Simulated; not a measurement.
All-electron atom: Gd3+ in [Kr] 4d10 4f7 5s2 5p5.5 6s0.5 (fractional occupations, a model configuration).

Calculated with a radial shooting solver on a logarithmic mesh with Libxc functionals: non-relativistic Kohn-Sham, exchange-only r2SCAN, spin-polarised, spherical densities, point nucleus; open shells are filled with parallel spins first (spin-orbit coupling, left out, can overturn this in heavy ions); meta-GGA in the generalised Kohn-Sham scheme; relativity is left out, which matters for an element this heavy.

Energy parts (hartree):
part                   energy
total             -10818.6419
kinetic            10818.6419
electron-nucleus  -25612.4702
Hartree             4210.6723
exchange            -235.4859

Orbitals (lengths in bohr, moments of r in powers of bohr; <r^-3> diverges for s and p1/2; r(max) is where P^2 peaks):
\begin{tabular}{lrrrrrr}
orbital & occ. & eigenvalue (hartree) & r(max) & <r^2> & <r^-3> & <1/r> \\ \hline
1s up & 1 & -1733.618 & 0.01572 & 0.0007514 & - & 63.45 \\
1s down & 1 & -1733.616 & 0.01572 & 0.0007514 & - & 63.45 \\
2s up & 1 & -277.7061 & 0.08606 & 0.01194 & - & 14.76 \\
2s down & 1 & -277.7050 & 0.08606 & 0.01194 & - & 14.76 \\
2p up & 3 & -264.0858 & 0.06705 & 0.008890 & 8945 & 14.77 \\
2p down & 3 & -264.0836 & 0.06705 & 0.008889 & 8945 & 14.77 \\
3s up & 1 & -62.36805 & 0.2396 & 0.07722 & - & 5.576 \\
3s down & 1 & -62.20202 & 0.2394 & 0.07700 & - & 5.586 \\
3p up & 3 & -56.29794 & 0.2270 & 0.07241 & 1826 & 5.506 \\
3p down & 3 & -56.14486 & 0.2268 & 0.07217 & 1832 & 5.515 \\
3d up & 5 & -45.01292 & 0.1817 & 0.05802 & 310.8 & 5.396 \\
3d down & 5 & -44.90091 & 0.1815 & 0.05776 & 312.0 & 5.405 \\
4s up & 1 & -13.40986 & 0.5471 & 0.3883 & - & 2.373 \\
4s down & 1 & -13.07767 & 0.5469 & 0.3886 & - & 2.370 \\
4p up & 3 & -11.00861 & 0.5528 & 0.4103 & 400.0 & 2.278 \\
4p down & 3 & -10.67415 & 0.5526 & 0.4109 & 398.1 & 2.274 \\
4d up & 5 & -6.74081 & 0.5606 & 0.4688 & 57.66 & 2.073 \\
4d down & 5 & -6.40353 & 0.5604 & 0.4715 & 57.29 & 2.067 \\
5s up & 1 & -2.67389 & 1.263 & 2.169 & - & 0.9410 \\
5s down & 1 & -2.51222 & 1.288 & 2.297 & - & 0.9074 \\
5p up & 3 & -1.99154 & 1.365 & 2.648 & 59.69 & 0.8474 \\
5p down & 2.5 & -1.85804 & 1.399 & 2.809 & 53.42 & 0.8148 \\
4f up & 7 & -1.55427 & 0.5568 & 0.8083 & 8.867 & 1.597 \\
4f down & 0 & -1.23640 & 0.5600 & 0.9072 & 8.480 & 1.555 \\
6s up & 0.5 & -0.80991 & 3.083 & 12.17 & - & 0.3798 \\
\end{tabular}

The highest occupied level is 6s up at -22.039 eV. The configuration is held as typed, so some empty levels lie below it. Summed over all electrons, <r^2> = 40.36 bohr^2, which gives a Langevin (diamagnetic) susceptibility term of -32 x 10^-6 cm^3/mol. The density falls to 0.001 e/bohr^3 at r = 3.82 bohr. Virial ratio -V/T = 2.00000.

Cost: the run behind this took 0.19 s (wall time) on one thread (processor not recorded).
